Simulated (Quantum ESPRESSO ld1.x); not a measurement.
Values are calculated unless marked as measured or tabulated.
Neutral curium, configuration [Rn] 5f7 7s2 7d1 (not the ground configuration). Level of theory: scalar-relativistic Kohn-Sham, LDA (Slater exchange, VWN5 correlation), spin-polarised, spherical densities, point nucleus; open shells are filled with parallel spins first (ld1.x of Quantum ESPRESSO 7.5).

X-ray form factor f0, the Fourier transform of the density (f0(0) = 96):

sin(theta)/lambda (1/angstrom)  f0 (electrons)
0.05                                    93.651
0.1                                     90.136
0.15                                    85.738
0.2                                     81.086
0.25                                    76.490
0.3                                     72.095
0.4                                     64.254
0.5                                     57.773
0.6                                     52.388
0.8                                     43.838
1                                       37.346
1.25                                    31.092
1.5                                     26.083
2                                       18.857

Time and hardware: the run behind this took 2.4 s on one thread (processor not recorded).
